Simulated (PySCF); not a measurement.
Compounds:

A. `InChI=1S/C4H7NO2/c1-5-4(7)2-3-6/h3H,2H2,1H3,(H,5,7)`
B. SMILES [SiH3][Si@@H](C(=O)C(F)(F)F)[SiH2][SiH3]
C. SMILES Cn1cpc(C#N)c1

Spectrum 1. 13C{1H} NMR (computed): δ 244.4 (C), 124.8 (C).

Spectrum 2. 13C{1H} NMR (computed): δ 162.2 (CH), 142.9 (CH), 123.2 (C), 121.3 (C), 40.2 (CH3).

Spectrum 3. 13C{1H} NMR (computed): δ 208.2 (CH), 162.0 (C), 55.5 (CH2), 27.1 (CH3).

Single conformer, in vacuum, no relativistic terms, equivalent nuclei averaged. GIAO PBE0/pcSseg-1 shieldings; coordinates at the GFN2-xTB level; PySCF 2.14.0 with density-fitted response routines.

Shifts are taken against calculated references (same method and geometry level): 13C against TMS. Splittings of carbon signals by F and P are missing where no couplings were computed. Acid and N–H amide carbonyl carbons lie up to 10 ppm further downfield in solution (hydrogen bonding). Shifts are as computed. Against solution values, carbons near 30 ppm lie about +3 ppm off and those near 130 ppm about +5 ppm. Of 1211 compounds with measured shifts, 218 miss one by over three times the rms of a fit or turn the order of signals round; such compounds aren't used in these exercises.

**Question.** Which spectrum belongs to which compound?

**Answer.** 1–B, 2–C, 3–A.

- Spectrum 1 (B): 2 13C signals; δC 124.8 is a CF3 carbon; δC 244.4 is a carbonyl carbon.
- Spectrum 2 (C): 5 13C signals; δC 162.2 is an aromatic CH next to a ring nitrogen; δC 142.9 is an aromatic CH next to a ring nitrogen.
- Spectrum 3 (A): 4 13C signals; δC 208.2 is an aldehyde carbonyl carbon; δC 162.0 is an amide carbonyl carbon.

Timing: 3 timed runs behind this (PBE0/pcSseg-1 NMR shielding; inputs of 13 to 19 atoms) took 18 s to 1.9 min of wall time each, on one thread of Arm Neoverse N1 or Arm Neoverse V2 (where recorded). Some hosts were shared with other jobs.
